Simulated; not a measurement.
## Nudged elastic band run: BrFH₄Si

Input:

```yaml
crystal:
  periodic: [false, false, false]
  atoms:
    - { symbol: Si, position_ang: [0.480455, -0.165304, -0.073564] }
    - { symbol: H, position_ang: [0.97053, -0.653489, 1.237865] }
    - { symbol: H, position_ang: [1.566618, 0.454186, -0.871938] }
    - { symbol: F, position_ang: [-0.629985, 1.028741, 0.235719] }
    - { symbol: H, position_ang: [-0.223071, -1.227607, -0.831817] }
    - { symbol: Br, position_ang: [-3.332404, 0.015187, 2.059996] }
    - { symbol: H, position_ang: [-2.305842, 0.665186, 1.294439] }
basis:
  gaussian: { orbitals: def2-SVPD }
hamiltonian:
  xc: b3lyp
  dispersion: d4
neb:
  order_check: false
  images: 7
  f_tol: 0.05
  max_iterations: 60
  initial_path: linear
  final_atoms:
    - { symbol: Si, position_ang: [-0.63813095, 0.40287904, -0.36074096] }
    - { symbol: H, position_ang: [0.56640273, -1.22139264, 2.23500635] }
    - { symbol: H, position_ang: [0.52966307, 1.04198601, 0.28220207] }
    - { symbol: F, position_ang: [-0.82841611, 1.08418779, -1.8371339] }
    - { symbol: H, position_ang: [-0.51635914, -1.05783889, -0.55280073] }
    - { symbol: Br, position_ang: [-2.46815722, 0.83665331, 0.8410562] }
    - { symbol: H, position_ang: [-0.11870138, -0.96957463, 2.44311097] }
```

Command:

```bash
$ dft run input.yaml --threads 4 --pin off --max-ram 5120MiB --backend cpu --events-out ev --progress --plain --runs-dir out
```

Output, in part (warnings, iteration lines, the closing report on the highest movable image, with atoms numbered from 0):

```
NEB end point (image 0): max|allowed force component| = 1.847e-2 eV/Å (the criterion of neb.relax_end_points is 1.000e-2)
NEB end point (image 8): max|allowed force component| = 2.733e-2 eV/Å (the criterion of neb.relax_end_points is 1.000e-2)
NEB iter   1: max|band force component| = 2.261e1 eV/Å  barrier→ = 8.6642 eV  barrier← = 9.1813 eV  Δτ_max = 0.2000 Å  (227 SCF iters)
NEB iter   2: max|band force component| = 9.043e0 eV/Å  barrier→ = 4.3779 eV  barrier← = 4.8950 eV  Δτ_max = 0.2000 Å  (205 SCF iters)
NEB iter   3: max|band force component| = 9.873e0 eV/Å  barrier→ = 2.8509 eV  barrier← = 3.3680 eV  Δτ_max = 0.1047 Å  (205 SCF iters)
NEB iter   4: max|band force component| = 2.588e0 eV/Å  barrier→ = 2.1423 eV  barrier← = 2.6594 eV  Δτ_max = 0.2000 Å  (196 SCF iters)
NEB iter   5: max|band force component| = 1.248e0 eV/Å  barrier→ = 1.4756 eV  barrier← = 1.9928 eV  Δτ_max = 0.2000 Å  (190 SCF iters)
NEB iter   6: max|band force component| = 2.442e0 eV/Å  barrier→ = 1.6112 eV  barrier← = 2.1283 eV  Δτ_max = 0.0998 Å  (191 SCF iters)
NEB iter   7: max|band force component| = 8.147e-1 eV/Å  barrier→ = 1.5989 eV  barrier← = 2.1160 eV  Δτ_max = 0.1982 Å  (186 SCF iters)
NEB iter   8: max|band force component| = 5.974e-1 eV/Å  barrier→ = 1.7005 eV  barrier← = 2.2176 eV  Δτ_max = 0.1658 Å  (193 SCF iters)
NEB iter   9: max|band force component| = 6.742e-1 eV/Å  barrier→ = 1.6816 eV  barrier← = 2.1987 eV  Δτ_max = 0.0810 Å  (185 SCF iters)
NEB iter  10: max|band force component| = 2.173e-1 eV/Å  barrier→ = 1.6717 eV  barrier← = 2.1888 eV  CI = image 5  Δτ_max = 0.1602 Å  (180 SCF iters)
NEB iter  11: max|band force component| = 1.770e-1 eV/Å  barrier→ = 1.6890 eV  barrier← = 2.2061 eV  CI = image 5  Δτ_max = 0.1662 Å  (183 SCF iters)
NEB iter  12: max|band force component| = 3.038e-1 eV/Å  barrier→ = 1.6886 eV  barrier← = 2.2057 eV  CI = image 5  Δτ_max = 0.0805 Å  (179 SCF iters)
NEB iter  13: max|band force component| = 1.025e-1 eV/Å  barrier→ = 1.6869 eV  barrier← = 2.2040 eV  CI = image 5  Δτ_max = 0.0975 Å  (175 SCF iters)
NEB iter  14: max|band force component| = 7.562e-2 eV/Å  barrier→ = 1.6864 eV  barrier← = 2.2035 eV  CI = image 5  Δτ_max = 0.0731 Å  (181 SCF iters)
NEB iter  15: max|band force component| = 3.952e-2 eV/Å  barrier→ = 1.6861 eV  barrier← = 2.2032 eV  CI = image 5  Δτ_max = 0.0160 Å  (324 SCF iters)
NEB iter  16: max|band force component| = 3.523e-2 eV/Å  barrier→ = 1.6859 eV  barrier← = 2.2030 eV  CI = image 5  Δτ_max = 0.0000 Å  (51 SCF iters)
Total energy: -80694.55378725 eV, -2965.4701549485 hartree
Atom 0 at    -0.363332     0.152066    -0.112012 Å, force     0.028103     0.006558     0.016514 eV/Å
Atom 1 at     0.494075    -0.428299     1.222306 Å, force    -0.005015    -0.000066    -0.007078 eV/Å
Atom 2 at     0.914915     0.783607    -0.525308 Å, force    -0.008891    -0.000402     0.001274 eV/Å
Atom 3 at    -1.410006     1.329598    -0.550589 Å, force    -0.006712    -0.010440    -0.001668 eV/Å
Atom 4 at    -0.703570    -1.150423    -0.703445 Å, force    -0.008559     0.003532     0.000965 eV/Å
Atom 5 at    -2.065311    -0.166844     2.028741 Å, force     0.000163     0.005329    -0.005933 eV/Å
Atom 6 at    -0.340471    -0.402806     1.691007 Å, force     0.000912    -0.004511    -0.004074 eV/Å
Dipole moment:     0.608133    -0.206564    -0.245404 e Å
```

It converged. The band force fell under the threshold earlier too, but the program's further tests of the path sent the band on. Neighbouring images differ by up to 1.3 eV, so the band resolves the path poorly. Another band between the same ends (7 images) ends at a top of the same energy, where a vibrational analysis finds 1 clearly imaginary mode. The orbitals stay closed-shell, which can raise the energy where a bond breaks towards radicals; this wasn't checked here.

Final band (atoms are numbered from 1 in the order of the input):

| image | path coordinate (Å) | energy (kJ/mol) | Si1–H2 (Å) | Br6–H7 (Å) | Si1–Br6 (Å) |
| --- | --- | --- | --- | --- | --- |
| 0 | 0.00 | 0.0 | 1.48 | 1.44 | 4.37 |
| 1 | 0.76 | 1.5 | 1.48 | 1.43 | 4.14 |
| 2 | 1.53 | 9.7 | 1.48 | 1.43 | 4.17 |
| 3 | 2.29 | 14.0 | 1.49 | 1.43 | 3.85 |
| 4 | 3.06 | 57.2 | 1.51 | 1.47 | 3.25 |
| 5 | 3.83 | 162.7 | 1.69 | 1.77 | 2.75 |
| 6 | 4.67 | 39.7 | 2.15 | 2.22 | 2.34 |
| 7 | 5.52 | -37.7 | 2.73 | 2.70 | 2.24 |
| 8 | 6.37 | -49.9 | 3.29 | 3.37 | 2.23 |

Time of the run: 3.1 min on 4 threads of Arm Neoverse V2, on a shared host, peak memory 0.29 GiB.
